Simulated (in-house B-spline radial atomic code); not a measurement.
Whole-atom quantities along the 26-electron series, configuration [Ar] 3d8. Computed with an all-electron radial atomic-structure program (B-spline basis): non-relativistic Hartree-Fock, average of the configuration, point nuclei.

This level leaves out relativity, spin-orbit splitting included, which matters for heavy ions.

```csv
ion,Z,E/Z² (Eh),Σ<r²> (bohr²),n(0)/Z³ (bohr⁻³),Lamb diamagnetic shielding (ppm),repulsion over attraction
Ra62+,88,-2.5319,0.48134,0.71721,8433.51,0.062087
Ac63+,89,?,?,?,?,?
Th64+,90,-2.5394,0.45682,0.71767,8638.65,0.06079
Pa65+,91,-2.543,0.44525,0.7179,8741.22,0.060161
U66+,92,-2.5465,0.43413,0.71812,8843.79,0.059546
Np67+,93,-2.55,0.42341,0.71833,8946.35,0.058942
Pu68+,94,-2.5534,0.41309,0.71854,9048.92,0.058351
Am69+,95,-2.5567,0.40314,0.71875,9151.49,0.057771
Cm70+,96,?,?,?,?,?
Bk71+,97,?,?,?,?,?
Cf72+,98,-2.5663,0.37537,0.71935,9459.19,0.056098
Es73+,99,-2.5694,0.36675,0.71955,9561.76,0.055561
```

Task: Fill in the row of Ac63+.

Result: E/Z² (Eh): -2.5357; Σ<r²> (bohr²): 0.46884; n(0)/Z³ (bohr⁻³): 0.71744; Lamb diamagnetic shielding (ppm): 8536.08; repulsion over attraction: 0.061432.

Task: Fill in the row of Cm70+.

Result: E/Z² (Eh): -2.56; Σ<r²> (bohr²): 0.39355; n(0)/Z³ (bohr⁻³): 0.71896; Lamb diamagnetic shielding (ppm): 9254.06; repulsion over attraction: 0.057202.

Task: Fill in the row of Bk71+.

Result: E/Z² (Eh): -2.5632; Σ<r²> (bohr²): 0.3843; n(0)/Z³ (bohr⁻³): 0.71916; Lamb diamagnetic shielding (ppm): 9356.62; repulsion over attraction: 0.056645.

Task: With what power of Z does the column «Σ<r²> (bohr²)» change over this range?

Result: A fit of the logarithm of its size against log Z from Z = 88 to 99 has slope -2.31. Unscreened non-relativistic hydrogenic orbitals would give -2.

Cost: 12 timed runs behind this needed 0.03 to 0.05 s of wall time each (median 0.05 s), on one thread (processor not recorded).
